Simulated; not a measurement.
Reactions of `C=C[SiH2]N[SiH2]O`.

Calculated with an electronic-structure code (gas phase, PBE0-D4/def2-TZVP geometries, no zero-point term in ΔE). CBS: MP2 limit from def2 TZ/QZ plus the TZ coupled-cluster correction, frozen cores. This one scheme is used for every species, atoms too. Functionals use def2-TZVPP. No spin–orbit coupling; open shells (•) take unrestricted orbitals. Spin–orbit coupling would lower the free atoms: a little for C, O, Si. Elements past krypton have def2 core potentials. Bonds to Ge, I are less sure, by a few kJ/mol each and by 10 to 20 or more in all where they break to atoms, as the def2 sets lack core-valence functions. Scalar relativity is left out up to krypton. One conformer a species, not always the lowest.

| reaction | PBE0-D4 (kJ/mol) |
| --- | --- |
| `C=C[SiH2]N[SiH2]O` + `OCF` → `O[SiH2]OCF` + `C=C[SiH2]N` | -23 |
| `C=C[SiH2]N[SiH2]O` + `[AlH3]` → `O[SiH2]N[SiH2][AlH2]` + `C=C` | 1 |
| `C=C[SiH2]N[SiH2]O` + H₂ → `C=C[SiH2]N[SiH3]` + H₂O | 81 |
| `C=C[SiH2]N[SiH2]O` + `[OH][AlH2]` → `O[SiH2][O][AlH2]` + `C=C[SiH2]N` | -53 |
| `C=C[SiH2]N[SiH2]O` + `BS` → `BSC=C` + `O[SiH2]N[SiH3]` | 33 |
| `C=C[SiH2]N[SiH2]O` + HI → `O[SiH2]I` + `C=C[SiH2]N` | -22 |
| `C=C[SiH2]N[SiH2]O` + CH₃OH → `CO[SiH2]N[SiH2]O` + `C=C` | -97 |
| `C=C[SiH2]N[SiH2]O` + `[NH2][GeH2][OH]` → `O[SiH2][NH][GeH2][OH]` + `C=C[SiH2]N` | -11 |
| `C=C[SiH2]N[SiH2]O` + `CI` → `O[SiH2]N[SiH3]` + `C=CCI` | 30 |
| `C=C[SiH2]N[SiH2]O` → 2 C• + 9 H• + N• + O• + 2 Si• | 5555 |

Give the CCSD(T)/CBS values in the same order. (An estimate is asked.)

The calculation gave: -27, 10, 85, -56, 36, -17, -104, -11, 30, 5598 kJ/mol.

Largest T1 diagnostic: 0.015, for `BS`.

Wall times of runs on species here (2 to 15 atoms): PBE0-D4/def2-TZVPP single point (23 runs), 0.05 to 14 s each on 2 to 4 threads, plus one NVIDIA H100 GPU for 3 of the runs; PBE0-D4/def2-TZVP vibrational analysis (16 runs), 0.15 s to 5.3 min each on 2 to 4 threads. They ran on various AMD EPYC and Arm Neoverse processors (where recorded). Some hosts and some GPUs were shared, and the program was a development build.
